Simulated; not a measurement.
C₆H₁₃, charge +1, singlet, at a GFN2-xTB geometry (a state made from the parent by changing its charge). Base run: R2SCAN/6-31G**.

The program was given this input:
Input:
```yaml
crystal:
  periodic: [false, false, false]
  atoms:
    - {symbol: C, position_ang: [-2.68553839, 0.32747214, 0.07489100]}
    - {symbol: C, position_ang: [-1.40792700, 0.38506938, -0.62675401]}
    - {symbol: C, position_ang: [-0.44259839, -0.67273470, -0.60971474]}
    - {symbol: C, position_ang: [0.20168605, 0.23508956, 0.50384375]}
    - {symbol: C, position_ang: [1.67857842, 0.52058965, 0.20664098]}
    - {symbol: C, position_ang: [2.51676723, -0.74611260, 0.31022722]}
    - {symbol: H, position_ang: [-2.70840184, -0.41807609, 0.86674351]}
    - {symbol: H, position_ang: [-3.41894016, 0.02097921, -0.68203468]}
    - {symbol: H, position_ang: [-3.02297345, 1.29426897, 0.44477559]}
    - {symbol: H, position_ang: [-1.25055698, 1.21106013, -1.31321881]}
    - {symbol: H, position_ang: [0.20187877, -0.77017089, -1.47590578]}
    - {symbol: H, position_ang: [-0.76864188, -1.63542649, -0.23299254]}
    - {symbol: H, position_ang: [0.05103654, -0.26451498, 1.46145091]}
    - {symbol: H, position_ang: [-0.29043690, 1.22369428, 0.60711620]}
    - {symbol: H, position_ang: [1.78764034, 0.96450619, -0.78363911]}
    - {symbol: H, position_ang: [2.03403421, 1.24982363, 0.93690453]}
    - {symbol: H, position_ang: [2.23465583, -1.48416489, -0.43531127]}
    - {symbol: H, position_ang: [2.42270983, -1.19313211, 1.29631335]}
    - {symbol: H, position_ang: [3.56218835, -0.49508757, 0.15499300]}
basis:
  gaussian:
    orbitals: 6-31G__.json
hamiltonian:
  xc: r2scan
total_charge: 1
```
The basis file holds 6-31G** in the JSON format of the Basis Set Exchange.

The base run was repeated with changes; each row names its change, and settings that it needs were set with it.

| change | ΔE vs base (kcal/mol) |
|---|---|
| base | 0.000 |
| accuracy = high | 0.000 |
| lower_state_search = light | 0.000 |
| forces = on | 0.000 |
| final_grid = 14, 28, 59 | 0.006 |
| nuclear_model = gaussian | 0.012 |
| fitting.mean_field = cc-pVTZ-JKFIT | -0.063 |
| fitting.mean_field = def2-universal-JKFIT | -0.092 |
| point_charge = charge:1.0 position_ang:4.7413, -2.2313, 4.035 | 45.55 |
| final_grid = 10, 20, 41 | 0.016 |
| point_charge = charge:-1.0 position_ang:4.3434, 0.9032, -4.8261 | -48.64 |
